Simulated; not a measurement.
## Interaction energy ladder

The pair of C₂H₂ (SMILES C#C, atoms 1–4) and SiNH₅ (SMILES [SiH3]N, atoms 5–11), both closed shells, in one local arrangement (a lower one may exist), relaxed at PBE0-D4/def2-TZVP:

```tsv
atom	x (Å)	y (Å)	z (Å)
C1	-0.4351	-0.7981	-2.1326
C2	-0.4285	0.3959	-2.2261
H3	-0.4340	-1.8598	-2.0445
H4	-0.4140	1.4576	-2.3106
Si5	0.8972	0.1411	1.2726
N6	-0.8018	-0.1174	1.2260
H7	1.2864	0.1777	2.7075
H8	1.6007	-0.9759	0.5901
H9	1.3775	1.4068	0.6395
H10	-1.2701	-0.1164	0.3332
H11	-1.3783	0.2883	1.9447
```

Basis: def2-TZVPPD, with def2-QZVPPD for the basis limit; cores frozen in the correlated methods. B3LYP uses VWN-RPA correlation. Extrapolation: Hartree–Fock as exp(−7.88 √X), correlation as X^−2.97. Interaction energies count from these two fragments, frozen as in the pair, with the counterpoise correction; negative means bound.

(1) What is the interaction energy by CCSD(T) at an estimated basis limit (MP2 extrapolated from triple and quadruple zeta, plus CCSD(T) − MP2 in triple zeta)? (An estimate is asked for; the value comes from the calculation.)

(2) Which atoms make the shortest contact between the fragments?

The T1 diagnostic stays at or below 0.014.

## Answers

(1) Computed: -2.54 kcal/mol. Hartree–Fock alone gives 0.07 kcal/mol at the basis limit, so without correlation the pair would not bind at this distance. It counts from the two fragments frozen as in the pair.

The same quantity by other methods in triple zeta, and each one's difference from that estimate:
| method | E_int (kcal/mol) | difference |
| --- | --- | --- |
| PBE-D4 | -2.91 | -0.37 |
| revPBE-D4 | -2.70 | -0.16 |
| BLYP-D4 | -2.59 | -0.06 |
| r2SCAN-D4 | -2.72 | -0.18 |
| B97M-V | -2.71 | -0.17 |
| PBE0-D4 | -2.81 | -0.27 |
| B3LYP-D4 | -2.70 | -0.17 |
| HSE06-D4 | -2.78 | -0.24 |
| wB97X-V | -2.57 | -0.04 |
| wB97M-V | -2.63 | -0.10 |
| B2PLYP | -1.26 | 1.27 |
| HF | 0.09 | 2.62 |
| MP2 | -2.46 | 0.07 |
| CCSD | -1.83 | 0.70 |
| CCSD(T) | -2.20 | 0.34 |
Differences are method less estimate.

(2) C1 and H10, 2.69 Å apart.

Basis-set superposition shift (counterpoise-corrected less uncorrected): CCSD(T) 0.52; MP2 0.54; HF 0.07; PBE0-D4 0.08; wB97M-V 0.10 kcal/mol.

For scale, one of the runs: CCSD(T)/def2-TZVPPD, 278 basis functions, launched by `dft run in.yaml --threads 4 --pin off --events-out ev --progress --plain --max-ram 9574MiB`. Time: 85 s of wall clock on 4 CPU threads of an Intel Xeon Platinum 8375C; the host was shared. Peak host memory: 7.7 GiB.
